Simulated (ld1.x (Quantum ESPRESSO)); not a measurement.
# Scattering properties, PAW potential for antimony (Sb)

Sb, PAW, made with ld1.x (Quantum ESPRESSO) 7.5 (PBEsol, scalar-relativistic). Core [Ar] 3d10 4s2, reference 4p6 4d10 5s2 5p3. Waves: 5s (bound): rcut 1.95, rcutus 2.05 bohr; 5s channel at -0.35 Ry: rcut 1.95, rcutus 2.05 bohr; 4p (bound): rcut 1.30, rcutus 1.50 bohr; 5p (bound): rcut 1.30, rcutus 1.50 bohr; 4d (bound): rcut 0.85, rcutus 1.00 bohr; 4d channel at 0.25 Ry: rcut 0.85, rcutus 1.00 bohr; 4f channel at -0.05 Ry: rcut 1.60, rcutus 1.70 bohr; 4f channel at 1.6 Ry: rcut 1.60, rcutus 1.70 bohr. Local part: all-electron potential smoothed inside 1.40 bohr (lloc = -1). Core correction: Bessel-smoothed model core, default radius (core density twice the valence density). Augmentation charge: PSQ, inside the norm-conserving radii.

The phase is arctan(r·u′/u) with u = r·R(r), unwrapped; energies in Ry, scanned from -9 to 5 Ry. A pole is an energy at which the radial function vanishes at the test radius. The pseudo phase is shifted by a multiple of π to meet the all-electron one at the reference energy, and phase errors are pseudo minus all-electron; the curves can meet again beyond the range given. Levels narrower than the energy grid can be missing from the lists of poles. n/a: not evaluated, since a narrow level or a reset projector energy made the automatic matching unsafe.

For each channel, where are the poles, and over which energies does the pseudopotential scatter like the atom?

```tsv
channel	radius (bohr)	reference energy (Ry)	poles, all-electron	poles, pseudo	unbroken range about the reference energy with phases within 0.05 rad	phase error 1 Ry above the reference energy (rad)
s	2.25	-0.95	1.45	1.45	n/a	n/a
p	2.25	-0.36	-7.44, 3.06	-7.44, -0.79, 2.23	-0.6 to 0.2	-0.059
d	2.25	-2.46	-2.31	-2.31	the whole range	+0.000
f	2.25	-0.05	3.04	3.04	below 4.8	+0.000
```

Note: ghost state, extra bound levels that the all-electron valence spectrum of the same l lacks: s at -112.2 eV (p not tested). A true bound ghost makes a file unfit for plane-wave use. Its overlap operator is not positive definite in a basis up to 400 Ry (lowest eigenvalue p -7.74), so the file is unfit for use: the generalised eigenproblem breaks down once the basis is large enough, and its test numbers describe a broken file.

Phases in the p channel:

```json
{"E (Ry)": "-9.00", "all-electron": "1.408", "pseudo": "4.550"}
{"E (Ry)": "-8.76", "all-electron": "1.405", "pseudo": "4.547"}
{"E (Ry)": "-8.52", "all-electron": "1.401", "pseudo": "4.543"}
{"E (Ry)": "-8.28", "all-electron": "1.396", "pseudo": "4.538"}
{"E (Ry)": "-8.04", "all-electron": "1.389", "pseudo": "4.532"}
{"E (Ry)": "-7.80", "all-electron": "1.376", "pseudo": "4.518"}
{"E (Ry)": "-7.56", "all-electron": "1.294", "pseudo": "4.436"}
{"E (Ry)": "-7.32", "all-electron": "-1.706", "pseudo": "1.436"}
{"E (Ry)": "-7.08", "all-electron": "-1.734", "pseudo": "1.408"}
{"E (Ry)": "-6.84", "all-electron": "-1.745", "pseudo": "1.398"}
{"E (Ry)": "-6.60", "all-electron": "-1.752", "pseudo": "1.391"}
{"E (Ry)": "-6.36", "all-electron": "-1.758", "pseudo": "1.385"}
{"E (Ry)": "-6.12", "all-electron": "-1.764", "pseudo": "1.379"}
{"E (Ry)": "-5.88", "all-electron": "-1.769", "pseudo": "1.374"}
{"E (Ry)": "-5.64", "all-electron": "-1.775", "pseudo": "1.368"}
{"E (Ry)": "-5.40", "all-electron": "-1.781", "pseudo": "1.362"}
{"E (Ry)": "-5.16", "all-electron": "-1.788", "pseudo": "1.356"}
{"E (Ry)": "-4.92", "all-electron": "-1.795", "pseudo": "1.349"}
{"E (Ry)": "-4.68", "all-electron": "-1.802", "pseudo": "1.342"}
{"E (Ry)": "-4.44", "all-electron": "-1.811", "pseudo": "1.334"}
{"E (Ry)": "-4.20", "all-electron": "-1.820", "pseudo": "1.325"}
{"E (Ry)": "-3.96", "all-electron": "-1.830", "pseudo": "1.315"}
{"E (Ry)": "-3.72", "all-electron": "-1.841", "pseudo": "1.304"}
{"E (Ry)": "-3.48", "all-electron": "-1.854", "pseudo": "1.292"}
{"E (Ry)": "-3.24", "all-electron": "-1.869", "pseudo": "1.279"}
{"E (Ry)": "-3.00", "all-electron": "-1.886", "pseudo": "1.263"}
{"E (Ry)": "-2.76", "all-electron": "-1.905", "pseudo": "1.245"}
{"E (Ry)": "-2.52", "all-electron": "-1.929", "pseudo": "1.223"}
{"E (Ry)": "-2.28", "all-electron": "-1.956", "pseudo": "1.198"}
{"E (Ry)": "-2.04", "all-electron": "-1.991", "pseudo": "1.167"}
{"E (Ry)": "-1.80", "all-electron": "-2.034", "pseudo": "1.128"}
{"E (Ry)": "-1.56", "all-electron": "-2.089", "pseudo": "1.079"}
{"E (Ry)": "-1.32", "all-electron": "-2.164", "pseudo": "1.016"}
{"E (Ry)": "-1.08", "all-electron": "-2.267", "pseudo": "0.938"}
{"E (Ry)": "-0.84", "all-electron": "-2.418", "pseudo": "1.059"}
{"E (Ry)": "-0.60", "all-electron": "-2.644", "pseudo": "-2.672"}
{"E (Ry)": "-0.36", "all-electron": "-2.974", "pseudo": "-2.974"}
{"E (Ry)": "-0.12", "all-electron": "-3.383", "pseudo": "-3.398"}
{"E (Ry)": "0.12", "all-electron": "-3.761", "pseudo": "-3.801"}
{"E (Ry)": "0.36", "all-electron": "-4.035", "pseudo": "-4.089"}
{"E (Ry)": "0.60", "all-electron": "-4.218", "pseudo": "-4.277"}
{"E (Ry)": "0.84", "all-electron": "-4.342", "pseudo": "-4.402"}
{"E (Ry)": "1.08", "all-electron": "-4.430", "pseudo": "-4.491"}
{"E (Ry)": "1.32", "all-electron": "-4.495", "pseudo": "-4.556"}
{"E (Ry)": "1.56", "all-electron": "-4.544", "pseudo": "-4.608"}
{"E (Ry)": "1.80", "all-electron": "-4.584", "pseudo": "-4.650"}
{"E (Ry)": "2.04", "all-electron": "-4.617", "pseudo": "-4.686"}
{"E (Ry)": "2.28", "all-electron": "-4.644", "pseudo": "-4.718"}
{"E (Ry)": "2.52", "all-electron": "-4.668", "pseudo": "-4.748"}
{"E (Ry)": "2.76", "all-electron": "-4.689", "pseudo": "-4.776"}
{"E (Ry)": "3.00", "all-electron": "-4.708", "pseudo": "-4.804"}
{"E (Ry)": "3.24", "all-electron": "-4.725", "pseudo": "-4.833"}
{"E (Ry)": "3.48", "all-electron": "-4.741", "pseudo": "-4.864"}
{"E (Ry)": "3.72", "all-electron": "-4.756", "pseudo": "-4.899"}
{"E (Ry)": "3.96", "all-electron": "-4.771", "pseudo": "-4.940"}
{"E (Ry)": "4.20", "all-electron": "-4.785", "pseudo": "-4.990"}
{"E (Ry)": "4.44", "all-electron": "-4.800", "pseudo": "-5.055"}
{"E (Ry)": "4.68", "all-electron": "-4.815", "pseudo": "-5.144"}
{"E (Ry)": "4.92", "all-electron": "-4.830", "pseudo": "-5.276"}
```

Run time: the run behind this took 3.5 s of wall time on one thread (processor not recorded).
